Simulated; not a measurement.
Consider the formal exchange of groups at a C–Si bond: `C#C[SiH2][CH](F)[AlH2]` + `[OH][AlH][OH]` → `C#[C][Al]([OH])[OH]` + `F[CH]([AlH2])[SiH3]`.

Program: an electronic-structure code. Geometries: PBE0-D4/def2-TZVP. ΔE: electronic, gas phase. CBS: MP2 limit from def2 TZ/QZ plus the TZ coupled-cluster correction, frozen cores. This one scheme is used for every species. DFT in def2-TZVPP. B3LYP here is the variant with VWN-RPA as its local correlation; programs differ in this. Each species was taken in one conformer, which may not be the lowest.

| level | ΔE (kJ/mol) | difference from CCSD(T)/CBS |
| --- | --- | --- |
| r2SCAN-D4 | 0.1 | 5.4 |
| PBE0-D4 | 3.3 | 8.6 |
| B3LYP-D4 | -8.0 | -2.7 |
| ωB97M-V | 0.1 | 5.4 |
| PBE | -0.8 | 4.5 |
| r2SCAN | -1.2 | 4.1 |
| PBE0 | -1.5 | 3.8 |
| B3LYP | -17.3 | -12.0 |
| HF/def2-QZVPP | -28.3 | -23.0 |
| HF/CBS(def2) | -28.3 | -23.0 |
| CCSD(T)/CBS | -5.3 | 0 |

Largest T1 diagnostic among the species: 0.013.

The D4 term adds +9.3 kJ/mol with B3LYP and +4.8 kJ/mol with PBE0; it sums over pairs of atoms, weighted by their polarisabilities, and B3LYP, whose exchange is more repulsive, gets the larger term. In def2-TZVPP, CCSD(T) changes the Hartree–Fock value by +21.1 kJ/mol (the triples alone add +4.3 kJ/mol) and MP2 changes it by +24.8 kJ/mol.

CCSD(T)/CBS has its own doubt, a few kJ/mol and more with outer-core shells, so smaller differences from it don't rank the levels.

Wall times of runs on species here (6 to 12 atoms): PBE0-D4/def2-TZVPP single point (4 runs), 0.45 to 4.5 s each; B97M-V/def2-TZVPP single point (3 runs), 1.1 to 14 s each; MP2/def2-QZVPP single point (3 runs), 20 to 35 s each; PBE0-D4/def2-TZVP vibrational analysis (3 runs), 11 s to 3 min each. They ran on 2 to 4 threads of various Arm Neoverse and Intel Xeon processors. The hosts were shared with other jobs. The program was a development build.
